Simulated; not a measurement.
Problem. The table gives one normalised radial function P(r) = r R(r) of Th in [Rn] 6d2 7s2 (r in bohr). All-electron calculation, scalar-relativistic Kohn-Sham, Slater X-alpha with alpha = 0.842, spin-unpolarised, spherical densities, finite nucleus; Fermi nuclear charge, rms radius 5.7848 fm. Program: a radial shooting solver on a logarithmic mesh with Libxc functionals.

r	P
0.002343	0.2237
0.003227	0.2556
0.004444	0.2779
0.00612	0.2792
0.008361	0.2452
0.01151	0.1571
0.01586	0.0055
0.02184	-0.1939
0.03007	-0.3749
0.04108	-0.4154
0.05657	-0.1945
0.07791	0.2593
0.1073	0.5956
0.1478	0.3257
0.2019	-0.4610
0.278	-0.8441
0.3828	-0.0346
0.5272	1.1666
0.726	1.4107
0.9998	0.7666
1.366	0.2129
1.881	0.0260
2.59	0.0012
3.567	0.0000
4.912	0.0000
6.711	0.0000
9.242	0.0000
12.73	0.0000

Which n and l does it have? It may be an empty orbital.

Solution. n = 5, l = 0: the number of nodes gives n - l - 1 = 4, the rise at small r (about r^(l+1), flatter next to the nucleus through relativity) gives l, and the extent must fit the shell. The curve is that of 5s. 5s: eigenvalue -288.87 eV, 4 radial nodes at r = 0.0160, 0.0656, 0.170, 0.386 bohr, <r> = 0.693 bohr, 90 % of the charge inside 0.979 bohr.

Time and hardware: the run behind this needed 0.19 s on one thread (processor not recorded).
